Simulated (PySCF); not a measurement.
WCp(COMe)(CO)3, C10H8O4W (singlet state).
Bonds: W1–C2, W1–C3, W1–C4, W1–C5, W1–C6, W1–C12, W1–C18, W1–C20, W1–C22, C2–C3, C2–C6, C3–C4, C4–C5, C5–C6, C12–C13, C12–O14, C18–O19, C20–O21, C22–O23. Hydrogens: H7 on C2; H8 on C3; H9 on C4; H10 on C5; H11 on C6; H15, H16, H17 on C13.

The closed-shell ground state was solved at several levels (PySCF, density fitting, gas phase). Geometry: PBE0-D3(BJ)/def2-SVP; no solvent, vibrations or thermal averaging. Atoms past krypton carry effective core potentials; spin–orbit coupling is left out.

```csv
level,basis functions,HOMO (eV),LUMO (eV),gap (eV),dipole (D)
PBE0/pcSseg-1 (def2-TZVP on W),318,-6.35,-1.45,4.90,2.99
KT2/pcSseg-1 (def2-TZVP on W),318,-5.34,-2.26,3.08,2.97
```

What might B3LYP/def2-SVPD (391 basis functions) give for the same quantities?

HOMO -6.24 eV, LUMO -1.77 eV, gap 4.47 eV, dipole 3.06 D.

Over all these levels, which gives the widest orbital gap and which the narrowest?

PBE0/pcSseg-1 (def2-TZVP on W) (global hybrid, 25 % exact exchange) has the widest, 4.90 eV, and KT2/pcSseg-1 (def2-TZVP on W) (GGA) the narrowest, 3.08 eV. The two share the basis. From the narrowest to the widest the HOMO moves by -1.01 eV and the LUMO by +0.81 eV.

How far do the dipole and the HOMO energy spread over the levels?

The dipole runs from 2.97 to 3.06 D (mean 3.01 D) and the HOMO from -6.35 to -5.34 eV.

Wall-clock times with 23 atoms in the input: PBE0/pcSseg-1 W:def2-TZVP NMR shielding, 74 s; KT2/pcSseg-1 W:def2-TZVP NMR shielding, 76 s; TDDFT B3LYP/def2-SVPD, 2.1 min. They ran on 2 threads of AMD EPYC 9R45. Each time covers all that its run computed. The hosts were shared with other jobs, which can slow a run.
